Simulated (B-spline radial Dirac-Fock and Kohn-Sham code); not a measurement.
**Form factor and incoherent scattering function of Pu⁷⁸⁺**

System: plutonium as Pu⁷⁸⁺, configuration [Ne] 3s2 3p4.

The run's input, task.json:

```json
{"items": [{
  "Z": 94,
  "q": 78,
  "cfg": [[1, 0, 2], [2, 0, 2], [2, 1, 6], [3, 0, 2], [3, 1, 4]],
  "A": 244,
  "rrms": 5.8948,
  "do": ["scatter"],
  "s": [0.0, 0.05, 0.1, 0.15, 0.2, 0.25, 0.3, 0.35, 0.4, 0.45, 0.5, 0.6, 0.7, 0.8, 0.9, 1.0, 1.1, 1.2, 1.4, 1.6, 1.8, 2.0, 2.5, 3.0, 3.5, 4.0, 5.0, 6.0],
  "pz": [0, 0.1, 0.2, 0.3, 0.4, 0.5, 0.6, 0.8, 1.0, 1.2, 1.4, 1.6, 1.8, 2.0, 2.5, 3.0, 4.0, 5.0, 7.0, 10.0, 15.0, 20.0, 30.0, 40.0, 60.0, 100.0],
  "hv_scatter": [1000, 5000, 30000, 50000, 100000, 200000, 500000, 1000000]
}]}
```

Command: `python xray_run.py task.json out`

Level of theory: Dirac-Fock densities; a radial atomic solver. f₀ is the Fourier transform of the spherical electron density, S the Waller-Hartree incoherent function, and s = sin θ/λ.

| s (Å⁻¹) | f₀ | S |
| --- | --- | --- |
| 0 | 16.000 | 0.000 |
| 0.05 | 15.997 | 0.003 |
| 0.1 | 15.989 | 0.014 |
| 0.15 | 15.975 | 0.030 |
| 0.2 | 15.955 | 0.054 |
| 0.25 | 15.930 | 0.084 |
| 0.3 | 15.899 | 0.121 |
| 0.35 | 15.863 | 0.164 |
| 0.4 | 15.822 | 0.214 |
| 0.45 | 15.775 | 0.270 |
| 0.5 | 15.723 | 0.331 |
| 0.6 | 15.603 | 0.472 |
| 0.7 | 15.464 | 0.634 |
| 0.8 | 15.307 | 0.817 |
| 0.9 | 15.131 | 1.017 |
| 1 | 14.940 | 1.233 |
| 1.1 | 14.733 | 1.464 |
| 1.2 | 14.512 | 1.706 |
| 1.4 | 14.036 | 2.217 |
| 1.6 | 13.521 | 2.751 |
| 1.8 | 12.980 | 3.293 |
| 2 | 12.424 | 3.831 |
| 2.5 | 11.037 | 5.102 |
| 3 | 9.752 | 6.211 |
| 3.5 | 8.646 | 7.147 |
| 4 | 7.739 | 7.934 |
| 5 | 6.438 | 9.190 |
| 6 | 5.556 | 10.190 |

f₀ starts at the number of electrons, 16, and has fallen to half at s ≈ 3.86 Å⁻¹. The sum of ⟨r²⟩ over the electrons is 0.1528 bohr².

Values without a named source are computed, but for edge energies of neutral atoms, which are taken from tables.
